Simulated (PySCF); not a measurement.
# Telling isomers of C8H9N apart by NMR

PySCF 2.14.0 with density-fitted response routines calculation with structure optimised with GFN2-xTB and GIAO PBE0/pcSseg-1 shieldings; no relativistic terms, a single conformation, no solvent, one averaged value for each set of equivalent atoms.

References, each an isolated molecule treated in the same way: ¹H and ¹³C against TMS. Where no couplings were computed, multiplicities follow the n + 1 count of equivalent neighbours, and m marks all less simple cases (inequivalent or close neighbours, rings, F or P nearby). Shifts are as computed. Against solution values, carbons near 30 ppm lie about +3 ppm off and those near 130 ppm about +5 ppm. Of 1211 compounds with measured shifts, 218 miss one by over three times the rms of a fit or turn the order of signals round; such compounds aren't used in these exercises.

(1) Tabulate the signals of `C=Cc1ccnc(C)c1`, `C=N[C@@H]1CC12C=CC=C2`, `C=C1C[C@@H]1n1cccc1` and their relative energies.

(2) What is the quickest way to tell C=Cc1ccnc(C)c1 from C=C1C[C@@H]1n1cccc1?

(3) What is the quickest way to tell C=N[C@@H]1CC12C=CC=C2 from C=C1C[C@@H]1n1cccc1?

(4) What is the quickest way to tell C=Cc1ccnc(C)c1 from C=N[C@@H]1CC12C=CC=C2?

## Answers

(1) 
| SMILES | carbon types | δC | δH | E rel. (kcal/mol) |
| --- | --- | --- | --- | --- |
| C=Cc1ccnc(C)c1 | 2×C 4×CH 1×CH2 1×CH3 | 165.3, 155.1, 148.7, 144.4, 128.2, 123.4, 118.3, 27.3 | 8.80 (d, 1H), 7.51 (d, 1H), 7.03 (s, 1H), 6.82 (m, 1H), 6.49 (m, 1H), 5.80 (m, 1H), 2.75 (s, 3H) | 0.0 |
| C=N[C@@H]1CC12C=CC=C2 | 1×C 5×CH 2×CH2 | 152.8, 146.1, 144.0, 137.9, 137.0, 60.4, 52.4, 26.2 | 7.77 (d, 1H), 7.10 (d, 1H), 6.85 (m, 1H), 6.71 (m, 1H), 6.70 (m, 1H), 6.26 (d, 1H), 3.77 (m, 1H), 2.40 (m, 1H), 2.09 (m, 1H) | 45.3 |
| C=C1C[C@@H]1n1cccc1 | 1×C 5×CH 2×CH2 | 140.1, 123.5, 114.3, 113.9, 33.1, 15.2 | 6.74 (m, 2H), 6.32 (m, 2H), 6.30 (br s, 1H), 6.00 (br s, 1H), 3.91 (m, 1H), 1.65 (m, 1H), 1.60 (m, 1H) | 41.0 |

Energies are electronic energies at PBE0/pcSseg-1 on these geometries, without zero-point or thermal terms, each for the one conformer computed, which needn't be the lowest.

(2) Count the carbon signals: 8 against 6. The first has a methyl carbon on an aromatic ring (CH3) at 27.3 ppm, the second a three-membered-ring carbon (CH) at 33.1 ppm. Their most deshielded carbons lie at 165.3 and 140.1 ppm. In the proton spectra the most deshielded non-exchanging signals are 8.80 (d, 1H) and 6.74 (m, 2H).

(3) Count the carbon signals: 8 against 6. The first has a three-membered-ring carbon (C) at 52.4 ppm, the second a fully substituted alkene carbon (C) at 140.1 ppm. Their most deshielded carbons lie at 152.8 and 140.1 ppm. In the proton spectra the most deshielded non-exchanging signals are 7.77 (d, 1H) and 6.74 (m, 2H).

(4) Both give the same number of carbon signals, but DEPT or the intensities differ. The first has a substituted aromatic carbon next to a ring nitrogen (C) at 165.3 ppm, the second a three-membered-ring carbon (C) at 52.4 ppm. Their most deshielded carbons lie at 165.3 and 152.8 ppm. In the proton spectra the most deshielded non-exchanging signals are 8.80 (d, 1H) and 7.77 (d, 1H).

Run times: 3 timed runs behind this (PBE0/pcSseg-1 NMR shielding; inputs of 18 atoms) took 28 to 83 s of wall time each, on one thread of Arm Neoverse V2 or Intel Xeon at 2.5 GHz (where recorded). Some hosts were shared with other jobs, which can slow a run.
